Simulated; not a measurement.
`CC[Si]S` + `CCS` → `CCCCS` + `[SiH]S`  (formal exchange of groups at a C–Si bond)

Program: an electronic-structure code. Geometries: PBE0-D4/def2-TZVP. ΔE: electronic, gas phase. CBS: MP2 limit from def2 TZ/QZ plus the TZ coupled-cluster correction, frozen cores. This one scheme is used for every species. DFT in def2-TZVPP. B3LYP here is the variant with VWN-RPA as its local correlation; programs differ in this. HSE06 is defined as in plane-wave codes. Each species was taken in one conformer, which may not be the lowest.

`CC[Si]S`:

```xyz
10

C    -0.203   -0.948    1.171
C     0.010    0.136    0.120
Si   -0.014   -0.520   -1.673
S     0.340    1.304   -2.726
H    -0.190   -0.539    2.184
H     0.575   -1.715    1.117
H    -1.162   -1.455    1.034
H    -0.762    0.913    0.197
H     0.967    0.651    0.276
H     0.439    2.172   -1.700
```

`CCS`:

```xyz
9

C    -0.462   -0.758    0.373
C     0.364    0.507    0.285
S     0.079    1.475   -1.221
H    -1.528   -0.535    0.297
H    -0.281   -1.270    1.323
H    -0.207   -1.450   -0.433
H     0.108    1.195    1.094
H     1.431    0.295    0.375
H     0.496    0.541   -2.092
```

`CCCCS`:

Cartesian coordinates in Å:
```
C 0.249 -0.298 2.146
C -0.534 0.032 0.887
C 0.342 0.064 -0.356
C -0.444 0.385 -1.612
S 0.562 0.507 -3.114
H 0.728 -1.278 2.067
H -0.396 -0.314 3.027
H 1.037 0.439 2.324
H -1.336 -0.702 0.748
H -1.029 1.003 1.005
H 0.838 -0.906 -0.479
H 1.141 0.802 -0.235
H -0.920 1.366 -1.526
H -1.244 -0.341 -1.774
H 1.007 -0.760 -3.109
```

`[SiH]S`:

```xyz
4

Si    1.052    0.341   -0.058
S    -0.937   -0.378   -0.004
H     0.648    1.471    0.882
H    -0.763   -1.434   -0.820
```

```json
{"level": "LDA (SPW92)", "ΔE (kJ/mol)": "20.4", "difference from CCSD(T)/CBS": "-0.3"}
{"level": "PBE-D4", "ΔE (kJ/mol)": "25.2", "difference from CCSD(T)/CBS": "4.5"}
{"level": "revPBE-D4", "ΔE (kJ/mol)": "25.0", "difference from CCSD(T)/CBS": "4.3"}
{"level": "BLYP-D4", "ΔE (kJ/mol)": "25.8", "difference from CCSD(T)/CBS": "5.1"}
{"level": "r2SCAN0-D4", "ΔE (kJ/mol)": "22.1", "difference from CCSD(T)/CBS": "1.4"}
{"level": "HSE06-D4", "ΔE (kJ/mol)": "22.9", "difference from CCSD(T)/CBS": "2.2"}
{"level": "ωB97M-V", "ΔE (kJ/mol)": "21.9", "difference from CCSD(T)/CBS": "1.2"}
{"level": "revPBE", "ΔE (kJ/mol)": "25.6", "difference from CCSD(T)/CBS": "4.9"}
{"level": "r2SCAN", "ΔE (kJ/mol)": "23.9", "difference from CCSD(T)/CBS": "3.2"}
{"level": "PBE0", "ΔE (kJ/mol)": "22.2", "difference from CCSD(T)/CBS": "1.5"}
{"level": "B3LYP", "ΔE (kJ/mol)": "21.9", "difference from CCSD(T)/CBS": "1.2"}
{"level": "r2SCAN0", "ΔE (kJ/mol)": "22.3", "difference from CCSD(T)/CBS": "1.6"}
{"level": "CCSD/def2-SVP", "ΔE (kJ/mol)": "7.1", "difference from CCSD(T)/CBS": "-13.6"}
{"level": "CCSD/def2-TZVPP", "ΔE (kJ/mol)": "17.0", "difference from CCSD(T)/CBS": "-3.7"}
{"level": "HF/def2-QZVPP", "ΔE (kJ/mol)": "14.6", "difference from CCSD(T)/CBS": "-6.1"}
{"level": "CCSD/CBS(def2)", "ΔE (kJ/mol)": "19.5", "difference from CCSD(T)/CBS": "-1.2"}
{"level": "CCSD(T)/CBS", "ΔE (kJ/mol)": "20.7", "difference from CCSD(T)/CBS": "0"}
```

Task: What do rigid-rotor, harmonic-oscillator terms from PBE0-D4/def2-TZVP frequencies (298.15 K, 1 bar) make of the CCSD(T)/CBS value? (An estimate is asked.)

Result: the program gave: ΔZPE = -1.2 kJ/mol, ΔH = +18.3 kJ/mol, ΔS = -14 J/(mol·K), ΔG = +22.6 kJ/mol.

Largest T1 diagnostic among the species: 0.016.

At CCSD(T), def2-SVP lies −13.6 kJ/mol from the extrapolated value and def2-TZVPP −2.5 kJ/mol. Leaving LDA and LC-ωPBE aside and taking each functional with its dispersion term where it has one, the values, not all of them listed here, spread over 6.8 kJ/mol, from B97M-V to BLYP-D4. LDA lies −4.1 kJ/mol from PBE without D4.

CCSD(T)/CBS has its own doubt, a few kJ/mol and more with outer-core shells, so smaller differences from it don't rank the levels.

Wall-clock times of runs on species here (4 to 15 atoms): BLYP-D4/def2-TZVPP single point (4 runs), 1.1 to 3.9 s each; PBE0-D4/def2-TZVPP single point (4 runs), 1.4 to 6 s each; CCSD(T)/def2-SVP single point (4 runs), 0.5 to 12 s each; wB97M-V/def2-TZVPP single point (4 runs), 4.5 to 20 s each; PBE0-D4/def2-TZVP relaxation (4 runs), 8.5 to 46 s each; PBE0-D4/def2-TZVP vibrational analysis (4 runs), 30 s to 6.8 min each. They ran on 2 to 4 threads of Arm Neoverse V1 or Intel Xeon Platinum 8259CL (where recorded). Some hosts were shared, so the times are rough. The program was a development build.
